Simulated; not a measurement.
Species: Fm II. Configuration: [Rn] 5f12 7s1. Calculated with a radial shooting solver on a logarithmic mesh with Libxc functionals: Dirac Kohn-Sham, PW91, spin-unpolarised, spherical densities, finite nucleus; open shells are shared between the two j in proportion to 2j + 1; Fermi nuclear charge, rms radius 5.89 fm (estimated from 0.836 A^(1/3) + 0.57 fm).

Radial electron density D(r) = 4 pi r^2 rho(r):

| r (bohr) | D(r) (e/bohr) |
|---|---|
| 0.001521 | 58.90 |
| 0.002095 | 81.58 |
| 0.002885 | 108.1 |
| 0.003973 | 135.0 |
| 0.005428 | 155.6 |
| 0.007474 | 163.7 |
| 0.01029 | 156.1 |
| 0.01418 | 143.1 |
| 0.01937 | 146.6 |
| 0.02667 | 175.4 |
| 0.03673 | 197.5 |
| 0.05058 | 177.6 |
| 0.06965 | 162.4 |
| 0.09515 | 191.6 |
| 0.131 | 173.0 |
| 0.1805 | 127.2 |
| 0.2485 | 146.3 |
| 0.3395 | 105.8 |
| 0.4675 | 54.85 |
| 0.6439 | 49.75 |
| 0.8867 | 32.64 |
| 1.221 | 18.04 |
| 1.668 | 8.652 |
| 2.297 | 2.762 |
| 3.164 | 0.7745 |
| 4.357 | 0.2371 |
| 5.952 | 0.04689 |
| 8.197 | 0.003012 |

D(r) has 4 maxima, at r = 0.00747, 0.0370, 0.105, 0.255 bohr, and minima at 0.0160, 0.0653, 0.183 bohr, inside which lie 2.12, 10.78, 30.26 electrons.

Cost: the run behind this took 0.31 s of wall time on one thread (processor not recorded).
